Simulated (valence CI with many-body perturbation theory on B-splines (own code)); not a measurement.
# E1 transitions of Fm18+

Calculated by configuration interaction combined with many-body perturbation theory (CI+MBPT): four valence electrons over a frozen Dirac-Fock core [Xe] 4f14 5d10, radial functions for each j: 7 s, 7 p, 7 d, 7 f, 4 g, 2 h, with the one-electron correlation potential Σ1, the two-electron term Σ2, the three-electron term Σ3, Breit, model QED; selected CI, second order for the rest, scaled by the run's own slope (own B-spline code, finite nucleus).

No measured levels were compared; by estimate terms of the open shell hold to a few per cent of their energy, and close levels can change places; configurations with another count of f electrons can be misplaced by thousands of cm⁻¹.

Lines 201 to 250 of 473 in falling wavelength, among levels below 474690 cm⁻¹, chosen from the strongest by gf and those to the six lowest levels. Wavelengths and rates use the calculated energies, so an error of 2000 cm⁻¹ moves a line at 412.9 Å by 0.83 % and its rate by three times that or more. Electric multipoles are in the length gauge, E1 and E2 with the static RPA response of the core. Weak lines are less certain than strong ones. Lines between different terms over intervals too small for the method are left out, as are lines whose strength nearly cancels. Where a level lies close to another of its J and parity, the split of strength between their lines is uncertain. The highest levels of a list are the least certain.

Levels are named by their leading jj configuration (3d3/2^4 stands for four electrons in 3d with j = 3/2), which in mixed levels can hold well under half, so a name can repeat and another be missing. Letters in brackets count levels of one name in rising energy.

```
λ vac (Å)                           Upper                       Lower   A (s⁻¹)  S (a.u.)
    412.9       (5f5/2^2 5f7/2^2) J=4 [b]  (5f5/2^2 5f7/2 6s) J=5 [a]  7.60e+07  2.38e-02
    412.9  (5f5/2 5f7/2 6s 6p1/2) J=6 [a]      (5f5/2 5f7/2 6s^2) J=5  7.91e+08  3.57e-01
    412.5       (5f5/2^2 5f7/2^2) J=2 [b]            (5f5/2^3 6s) J=3  8.16e+07  1.41e-02
    412.5  (5f5/2 5f7/2 6s 6p1/2) J=1 [a]          (5f5/2^2 6s^2) J=0  7.00e+07  7.27e-03
    412.2            (5f7/2^3 6s) J=5 [a]      (5f5/2 5f7/2 6s^2) J=4  7.27e+07  2.76e-02
    411.7       (5f5/2^2 5f7/2^2) J=7 [c]  (5f5/2^2 5f7/2 6s) J=6 [b]  2.88e+07  1.49e-02
    411.6      (5f5/2^2 5f7/2 6s) J=2 [d]          (5f5/2^2 6s^2) J=2  3.06e+07  5.26e-03
    411.4             (5f5/2^3 6p1/2) J=4  (5f5/2^2 5f7/2 6s) J=5 [a]  3.80e+08  1.18e-01
    411.2      (5f5/2 5f7/2^2 6s) J=5 [b]          (5f5/2^2 6s^2) J=4  3.55e+08  1.34e-01
    411.0       (5f5/2^2 5f7/2 6p1/2) J=5  (5f5/2^2 6s 6p1/2) J=4 [a]  6.69e+07  2.52e-02
    410.5  (5f5/2 5f7/2 6s 6p1/2) J=6 [d]          (5f7/2^2 6s^2) J=6  4.18e+08  1.86e-01
    410.3      (5f5/2^2 5f7/2 6s) J=3 [d]          (5f5/2^2 6s^2) J=4  2.55e+07  6.09e-03
    410.2       (5f5/2^2 5f7/2 6p1/2) J=4  (5f5/2^2 5f7/2 6s) J=3 [b]  3.63e+08  1.11e-01
    410.1       (5f5/2^2 5f7/2^2) J=3 [a]        (5f5/2^3 6s) J=2 [b]  1.47e+08  3.50e-02
    410.0       (5f5/2^2 5f7/2^2) J=6 [b]  (5f5/2^2 5f7/2 6s) J=5 [b]  1.61e+08  7.10e-02
    409.7  (5f5/2 5f7/2 6s 6p1/2) J=2 [a]      (5f5/2 5f7/2 6s^2) J=2  2.76e+08  4.69e-02
    408.8      (5f5/2 5f7/2^2 6s) J=2 [d]      (5f5/2 5f7/2 6s^2) J=3  2.53e+08  4.26e-02
    408.1      (5f5/2 5f7/2^2 6s) J=3 [e]      (5f5/2 5f7/2 6s^2) J=2  1.30e+08  3.04e-02
    407.9      (5f5/2 5f7/2^2 6s) J=5 [c]          (5f5/2^2 6s^2) J=4  1.02e+09  3.77e-01
    407.8      (5f5/2 5f7/2^2 6s) J=1 [a]          (5f5/2^2 6s^2) J=2  2.56e+08  2.57e-02
    407.4      (5f5/2^2 6s 6p1/2) J=3 [b]          (5f5/2^2 6s^2) J=2  1.23e+09  2.88e-01
    407.2       (5f5/2^2 5f7/2 6p1/2) J=4  (5f5/2^2 5f7/2 6s) J=4 [b]  5.68e+07  1.70e-02
    407.1      (5f5/2 5f7/2^2 6s) J=4 [a]          (5f5/2^2 6s^2) J=4  2.54e+08  7.60e-02
    406.7  (5f5/2 5f7/2 6s 6p1/2) J=2 [c]      (5f5/2 6s^2 6p1/2) J=3  3.03e+08  5.02e-02
    406.1      (5f5/2 5f7/2^2 6s) J=3 [d]      (5f5/2 5f7/2 6s^2) J=3  4.89e+07  1.13e-02
    405.9      (5f5/2 5f7/2^2 6s) J=3 [g]      (5f7/2 6s^2 6p1/2) J=4  2.85e+08  6.58e-02
    405.8       (5f5/2^2 5f7/2^2) J=2 [d]  (5f5/2^2 5f7/2 6s) J=3 [a]  7.78e+07  1.28e-02
    405.7       (5f5/2^2 5f7/2^2) J=3 [d]  (5f5/2^2 6s 6p1/2) J=4 [b]  1.27e+08  2.94e-02
    405.7      (5f5/2 5f7/2^2 6s) J=6 [d]      (5f5/2 5f7/2 6s^2) J=5  6.29e+08  2.69e-01
    405.3      (5f5/2 5f7/2^2 6s) J=5 [f]      (5f5/2 5f7/2 6s^2) J=5  1.82e+08  6.57e-02
    405.2      (5f5/2 5f7/2^2 6s) J=3 [d]      (5f5/2 5f7/2 6s^2) J=4  7.83e+07  1.80e-02
    405.0  (5f5/2 5f7/2 6s 6p1/2) J=4 [b]      (5f5/2 5f7/2 6s^2) J=3  1.23e+09  3.63e-01
    404.7         (5f5/2^3 5f7/2) J=6 [b]  (5f5/2^2 5f7/2 6s) J=5 [a]  6.28e+08  2.67e-01
    404.6      (5f5/2 5f7/2 6s 6p1/2) J=7      (5f5/2 5f7/2 6s^2) J=6  2.61e+09  1.28e+00
    404.5            (5f7/2^3 6s) J=3 [a]      (5f5/2 5f7/2 6s^2) J=2  8.57e+07  1.96e-02
    404.3       (5f5/2^2 5f7/2 6p1/2) J=6  (5f5/2^2 5f7/2 6s) J=7 [a]  8.89e+07  3.77e-02
    403.6      (5f5/2 5f7/2^2 6s) J=2 [e]      (5f5/2 5f7/2 6s^2) J=3  1.96e+08  3.17e-02
    403.6       (5f5/2^2 5f7/2^2) J=3 [d]  (5f5/2^2 6s 6p1/2) J=4 [a]  9.15e+07  2.08e-02
    402.4      (5f5/2^2 5f7/2 6s) J=4 [c]          (5f5/2^2 6s^2) J=4  4.77e+07  1.38e-02
    402.0  (5f5/2 5f7/2 6s 6p1/2) J=1 [b]      (5f5/2 5f7/2 6s^2) J=1  5.05e+08  4.86e-02
    401.8      (5f5/2 5f7/2^2 6s) J=5 [g]      (5f5/2 5f7/2 6s^2) J=6  5.53e+07  1.95e-02
    401.6      (5f5/2^2 6s 6p1/2) J=3 [a]          (5f5/2^2 6s^2) J=4  1.86e+09  4.17e-01
    401.6       (5f5/2^2 5f7/2^2) J=4 [d]  (5f5/2^2 5f7/2 6s) J=5 [b]  9.89e+07  2.85e-02
    401.5             (5f5/2^3 6p1/2) J=5            (5f5/2^3 6s) J=5  1.93e+09  6.78e-01
    401.5          (5f5/2^2 6s 6p1/2) J=1          (5f5/2^2 6s^2) J=0  2.04e+09  1.96e-01
    401.2  (5f5/2 5f7/2 6s 6p1/2) J=5 [b]      (5f5/2 5f7/2 6s^2) J=4  1.06e+08  3.72e-02
    400.8       (5f5/2^2 5f7/2^2) J=2 [a]        (5f5/2^3 6s) J=2 [a]  1.81e+08  2.88e-02
    400.7       (5f5/2^2 5f7/2^2) J=6 [b]  (5f5/2^2 5f7/2 6s) J=7 [a]  7.51e+07  3.10e-02
    400.4      (5f5/2^2 6s 6p1/2) J=2 [b]          (5f5/2^2 6s^2) J=2  1.51e+09  2.40e-01
    400.1      (5f5/2 5f7/2^2 6s) J=3 [b]          (5f5/2^2 6s^2) J=2  9.88e+06  2.19e-03
```

Run time: the calculation behind this took 7.6 min (wall time) on one thread of Intel Xeon at 2.3 GHz. The host was shared with other jobs.
